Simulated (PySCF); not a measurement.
```xyz
6

B      0.3634     0.2919     0.2634
Si     2.1139     0.7779     0.6182
C     -0.9536    -0.1351    -0.0636
H      1.4787    -0.3253    -0.4347
H     -1.1737    -0.8962    -0.8057
H     -1.8288     0.2868     0.4225
```

Charge 0, multiplicity 1.

Question: Give the Mulliken and meta-Löwdin atomic charges from PBE0-D3(BJ)/def2-TZVP in PySCF.

Answer: 
| atom | Mulliken (e) | meta-Löwdin (e) |
|---|---|---|
| B1 | -0.14 | -0.32 |
| Si2 | -0.01 | 0.25 |
| C3 | -0.23 | -0.29 |
| H4 | 0.07 | 0.06 |
| H5 | 0.15 | 0.15 |
| H6 | 0.15 | 0.15 |
